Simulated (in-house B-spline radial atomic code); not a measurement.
Successive ionisation energies of oganesson; each step leads to the configuration of the next row (after the last: [Ar] 3d3/2(4) 3d5/2(4)). Dirac energy differences include first-order Breit, QED and recoil terms. NIST's values go from ground level to ground level; the uncertainty of those that are theory runs from under 0.1 % in few-electron ions to several per cent in heavy many-electron ones. Computed with a radial B-spline atomic code at the basis-set limit: Dirac-Hartree-Fock, jj configuration that fills j = l - 1/2 first, finite nuclei.

For ions that NIST doesn't list, the configuration is carried over from the isoelectronic series.

A number in brackets counts the electrons of a j subshell.

```csv
ion,configuration,ionisation energy (eV),highest orbital,largest mean radius (bohr)
Og78+,[Kr] 4d3/2(4),6495.3,4d3/2,0.22568
Og79+,[Kr] 4d3/2(3),6604.1,4d3/2,0.22492
Og80+,[Kr] 4d3/2(2),6713.5,4d3/2,0.22417
Og81+,[Kr] 4d3/2(1),6823.6,4d3/2,0.22342
Og82+,[Ar] 3d10 4s2 4p6,7262.2,4p3/2,0.22267
Og83+,[Ar] 3d10 4s2 4p1/2(2) 4p3/2(3),7366.9,4p3/2,0.22189
Og84+,[Ar] 3d10 4s2 4p1/2(2) 4p3/2(2),7472.0,4p3/2,0.22121
Og85+,[Ar] 3d10 4s2 4p1/2(2) 4p3/2(1),7577.7,4p3/2,0.22054
Og86+,[Ar] 3d10 4s2 4p1/2(2),?,?,?
Og87+,[Ar] 3d10 4s2 4p1/2(1),9135.6,4p1/2,0.19146
Og88+,[Ar] 3d10 4s2,?,?,?
Og89+,[Ar] 3d10 4s1,9583.5,4s1/2,0.19039
Og90+,[Ar] 3d10,?,?,?
Og91+,[Ar] 3d3/2(4) 3d5/2(5),14202.9,3d5/2,0.11052
```

Problem. Fill in the row of Og86+.

Solution. ionisation energy (eV): 9005.0; highest orbital: 4p1/2; largest mean radius (bohr): 0.19194.

Problem. Fill in the row of Og88+.

Solution. ionisation energy (eV): 9456.5; highest orbital: 4s1/2; largest mean radius (bohr): 0.19097.

Problem. Fill in the row of Og90+.

Solution. ionisation energy (eV): 13970.3; highest orbital: 3d5/2; largest mean radius (bohr): 0.11089.

Run times: 15 timed runs behind this took 0.28 to 0.79 s of wall time each (median 0.49 s), on one thread (processor not recorded).
